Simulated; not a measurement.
The first iterations of a band of C3H6OSi (11 atoms, charge 0, multiplicity 1).

Level of theory: RKS B3LYP-D4/6-31G.

```yaml
movable_images: 7
climbing_image: yes
spring: 5.0 eV/Å²
optimiser: quadratic models (default)
start_path: through a guess of the saddle point
force_threshold: 0.05 eV/Å
iteration_limit: 56
end_points: relaxed
```

First end point:

```xyz
11
Properties=species:S:1:pos:R:3
C -0.332 -1.872 1.654
C -0.048 -0.722 0.804
C 0.201 0.251 0.107
Si 0.528 1.664 -1.033
O 0.022 1.327 -2.654
H 0.581 -2.439 1.875
H -1.037 -2.558 1.170
H -0.772 -1.564 2.609
H -0.181 2.872 -0.484
H 1.993 1.911 -1.154
H -0.889 1.074 -2.873
```

Last end point:

```xyz
11
Properties=species:S:1:pos:R:3
C -0.158 -1.297 1.126
C -0.220 0.148 0.949
C -0.278 1.368 0.792
Si 0.961 1.368 -1.233
O -0.265 1.004 -2.432
H 0.873 -1.639 1.262
H -0.575 -1.822 0.259
H -0.738 -1.598 2.009
H -0.543 2.383 0.988
H 1.518 -0.084 -0.970
H -0.511 0.110 -2.728
```

| iteration | highest image above the first end (eV) | largest band force component (eV/Å) |
| --- | --- | --- |
| 1 | 5.661 | 9.859 |
| 2 | 3.789 | 3.952 |
| 3 | 3.475 | 3.091 |
| 4 | 3.099 | 2.088 |
| 5 | 3.388 | 3.585 |
| 6 | 3.446 | 1.448 |
| 7 | 3.266 | 2.317 |
| 8 | 2.987 | 2.028 |
| 9 | 2.646 | 2.277 |
| 10 | 2.419 | 1.816 |
| 11 | 2.337 | 0.535 |
| 12 | 2.465 | 1.209 |
| 13 | 2.250 | 0.751 |

Does the band converge within its limit, and where does its top end?

The run converged. It ended after 39 iterations with the highest image 3.049 eV above the first end. Neighbouring images differ by up to 2.5 eV, so the band resolves the path poorly. A vibrational analysis at the climbing image gives one clearly imaginary mode, 1133i cm⁻¹: a first-order saddle point. The orbitals stay closed-shell, which can raise the energy where a bond breaks towards radicals; this wasn't checked here. Limits of this set-up: no polarisation functions.

Run time: 12 min on 1 thread of Arm Neoverse V2, on a shared host, peak memory 0.14 GiB.
